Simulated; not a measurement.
Total energies of C$_{4}$H$_{7}$ClO$_{3}$Ti (`[CH3][Ti-]1([OH])([Cl])[O]C=CC=[O+]1`).

Cartesian coordinates in Å:
```
C -0.919 2.005 0.649
Ti 0.709 0.893 0.013
O 1.336 1.556 -1.518
Cl 2.097 1.836 1.505
O 1.185 -0.903 0.712
C 0.695 -2.067 0.595
C -0.410 -2.397 -0.166
C -1.049 -1.415 -0.920
O -0.731 -0.199 -0.936
H -0.595 3.011 0.917
H -1.687 2.034 -0.125
H -1.308 1.500 1.541
H 2.096 2.130 -1.636
H 1.220 -2.857 1.143
H -0.750 -3.421 -0.211
H -1.888 -1.706 -1.564
```

The species carries charge 0 and has multiplicity 1. Correlated methods include outer-core shells of Ti, which these sets cover unevenly. Scalar relativity is left out up to krypton. All single points use the PBE0-D4/def2-TZVP geometry. It is one conformer, not always the lowest. Basis def2-TZVPP.

RPA on PBE orbitals: Hartree–Fock energy of these orbitals -1688.20897 Eh, correlation -3.11061 Eh (frozen core).

```
 functional  energy without D4 (Eh)  D4 term (kJ/mol)
LDA (SPW92)             -1685.78886                 –
        PBE             -1691.49825             -47.1
     revPBE             -1692.03915            -132.5
       BLYP             -1692.27270            -100.3
     r2SCAN             -1692.08986             -12.6
     B97M-V             -1691.95099                 –
       PBE0             -1691.54362             -40.5
      B3LYP             -1692.37029             -75.1
      BHLYP             -1692.07175             -59.2
  CAM-B3LYP             -1692.21367             -41.6
    LC-ωPBE             -1691.76343                 –
    ωB97X-V             -1692.00899                 –
     B2PLYP             -1691.75794                 –
   PBE-QIDH             -1691.28719                 –
```

Task: Give the same for r2SCANh, r2SCAN0, HSE06 (plane-wave form), ωB97M-V. (Best estimate.)

Result: Computed: 
| functional | energy without D4 (Eh) | D4 term (kJ/mol) |
| --- | --- | --- |
| r2SCANh | -1692.04592 | -13.5 |
| r2SCAN0 | -1691.98422 | -14.8 |
| HSE06 (plane-wave form) | -1691.50893 | -38.0 |
| ωB97M-V | -1692.11053 | – |

B3LYP takes the VWN-RPA correlation (the form of Gaussian; ORCA's B3LYP/G). HSE06 is the plane-wave form, built on full-range PBE exchange. The double hybrids freeze the cores in their second-order part.

LC-ωPBE has ω = 0.4 bohr⁻¹.

Wall-clock times of runs on this molecule (16 atoms): LC-wPBE/def2-TZVPP single point, 4.8 s; PBE0-D4/def2-TZVPP single point, 5.5 s; B97M-V/def2-TZVPP single point, 6 s; wB97X-V/def2-TZVPP single point, 13 s; PBE0-D4/def2-TZVP relaxation, 43 s; PBE0-D4/def2-TZVP vibrational analysis, 5 min. They ran on one NVIDIA H100 GPU, with 4 threads of AMD EPYC 7R13. The hosts and some GPUs were shared with other jobs. The program was a development build.
